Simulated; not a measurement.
Isoelectronic series with 79 electrons, all held in the configuration [Xe] 4f14 5d10 6s1, which need not be the ground one along the series. Calculated with a radial shooting solver on a logarithmic mesh with Libxc functionals: Dirac Kohn-Sham, LDA (Slater exchange, Perdew-Wang correlation), spin-unpolarised, spherical densities, finite nucleus; Fermi nuclear charge, rms radius of each element as measured or else 0.836 A^(1/3) + 0.57 fm. Total energies (hartree) and orbital eigenvalues (Ry):

ion    E (hartree)      6s1/2      5d5/2      5d3/2
Au     -19033.2538   -0.44785   -0.48127   -0.59432
Po5+   -22223.1495   -4.85573   -6.30670   -6.57232
Ac10+  -25736.4218  -11.49123  -15.00048  -15.48440
Pu15+  -29593.9404  -20.08030  -26.06343  -26.84492
Es20+  -33825.8588  -30.59247  -39.34194  -40.51606
Rf25+  -38465.7716  -43.07029  -54.76532  -56.44480
Mt30+  -43561.7225  -57.60775  -72.29452  -74.61154
Fl35+  -49174.1812  -74.34084  -91.90608  -95.01417

Run times: 8 timed runs behind this needed 0.2 to 0.23 s of wall time each (median 0.22 s), on one thread (processor not recorded).
